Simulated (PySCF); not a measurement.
B(H)(OH)(NMe2) (C2H8BNO), SMILES CN(C)BO. Atoms are numbered in the order given.

```xyz
13

B      0.7411     0.8429     0.0000
H      1.9464     0.8335     0.0000
O      0.1371     2.0750     0.0000
H     -0.8302     2.0407     0.0000
N      0.0493    -0.3964     0.0000
C     -1.3913    -0.5388     0.0000
C      0.7641    -1.6592     0.0000
H     -1.7446    -1.0879    -0.8927
H     -1.7446    -1.0879     0.8927
H     -1.8847     0.4453     0.0000
H      0.5142    -2.2638     0.8923
H      0.5142    -2.2638    -0.8923
H      1.8452    -1.4687     0.0000
```
Charge 0, spin multiplicity 1.

Coordinates come from a TPSSh-D3(BJ)/def2-SVP optimisation. The structure was generated by enumeration, and PubChem lists no compound with its InChIKey, so it may never have been made. The values are those of a single conformer.

Computed with M06-2X/def2-TZVP run with PySCF.

ESP charges are fitted to the potential on shells at 1.4 to 2.0 van der Waals radii. Atomic charges (e):

| atom | meta-Löwdin | Mulliken | ESP fit |
|---|---|---|---|
| B1 | 0.22 | 0.18 | 0.27 |
| H2 | -0.01 | -0.02 | -0.06 |
| O3 | -0.53 | -0.45 | -0.63 |
| H4 | 0.33 | 0.30 | 0.42 |
| N5 | -0.21 | -0.18 | 0.07 |
| C6 | -0.21 | -0.33 | -0.49 |
| C7 | -0.21 | -0.33 | -0.51 |
| H8 | 0.11 | 0.15 | 0.16 |
| H9 | 0.11 | 0.15 | 0.16 |
| H10 | 0.10 | 0.10 | 0.14 |
| H11 | 0.10 | 0.14 | 0.16 |
| H12 | 0.10 | 0.14 | 0.16 |
| H13 | 0.12 | 0.15 | 0.15 |

Give the Mayer and Wiberg (Löwdin basis) orders of the bonds. (The exact figures need the calculation; the answer reports its results.)


| bond | Mayer | Wiberg |
|---|---|---|
| B1–H2 | 1.01 | 0.88 |
| B1–O3 | 1.25 | 1.98 |
| O3–H4 | 0.88 | 0.95 |
| B1–N5 | 1.30 | 1.60 |
| N5–C6 | 0.93 | 1.26 |
| N5–C7 | 0.93 | 1.25 |
| C6–H8 | 0.96 | 0.92 |
| C6–H9 | 0.96 | 0.92 |
| C6–H10 | 0.98 | 0.90 |
| C7–H11 | 0.97 | 0.92 |
| C7–H12 | 0.97 | 0.92 |
| C7–H13 | 0.98 | 0.90 |
